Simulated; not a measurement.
Reaction (formal exchange of groups at a Ge–N bond): `[NH2][GeH]1[CH2][O]1` + `[SnH4]` → `[SnH3][GeH]1[CH2][O]1` + NH₃

Calculated with an electronic-structure code (gas phase, PBE0-D4/def2-TZVP geometries, no zero-point term in ΔE). CBS: MP2 limit from def2 TZ/QZ plus the TZ coupled-cluster correction, frozen cores. This one scheme is used for every species. Functionals use def2-TZVPP. B3LYP here is the variant with VWN-RPA as its local correlation; programs differ in this. def2 core potentials past Kr. For Ge, Sn outer-core shells are correlated without core-valence functions, which leaves a few kJ/mol of doubt a bond. Scalar relativity is left out up to krypton. One conformer a species, not always the lowest.

```tsv
species	B3LYP energy (Eh)
`[NH2][GeH]1[CH2][O]1`	-2248.18476
`[SnH4]`	-216.74805
`[SnH3][GeH]1[CH2][O]1`	-2408.36236
NH₃	-56.58862
```

Problem. Work out ΔE.

Solution. ΔE = (-2408.36236) + (-56.58862) − (-2248.18476) − (-216.74805) = -0.01817 Eh = -47.7 kJ/mol. CCSD(T)/CBS gives -51.3 kJ/mol.

Problem. What do rigid-rotor, harmonic-oscillator terms from PBE0-D4/def2-TZVP frequencies (298.15 K, 1 bar) make of the CCSD(T)/CBS value? (An estimate is asked.)

Solution. The calculation gave: ΔZPE = +7.9 kJ/mol, ΔH = -40.2 kJ/mol, ΔS = 21 J/(mol·K), ΔG = -46.5 kJ/mol.

Largest T1 diagnostic among the species: 0.015.

From BLYP to BHLYP (50 % exact exchange), in def2-TZVPP and without D4, ΔE moves by +12.2 kJ/mol. Leaving LDA and LC-ωPBE aside and taking each functional with its dispersion term where it has one, the values, not all of them listed here, spread over 21.1 kJ/mol, from PBE-D4 to B97M-V. LDA lies +6.7 kJ/mol from PBE without D4. At CCSD(T), def2-SVP lies +13.8 kJ/mol from the extrapolated value and def2-TZVPP +10.4 kJ/mol.

Wall-clock times of runs on species here (4 to 10 atoms): LC-wPBE/def2-TZVPP single point (4 runs), 0.75 to 2.6 s each; PBE0-D4/def2-TZVPP single point (4 runs), 0.46 to 3 s each; CCSD(T)/def2-SVP single point (4 runs), 0.51 to 10 s each; B97M-V/def2-TZVPP single point (4 runs), 1.2 to 10 s each; CCSD(T)/def2-TZVPP single point (4 runs), 1.6 s to 3.8 min each; PBE0-D4/def2-TZVP vibrational analysis (4 runs), 7.5 s to 2.5 min each. They ran on 2 to 4 threads of various AMD EPYC and Arm Neoverse processors. The hosts were shared, and the program was a development build.
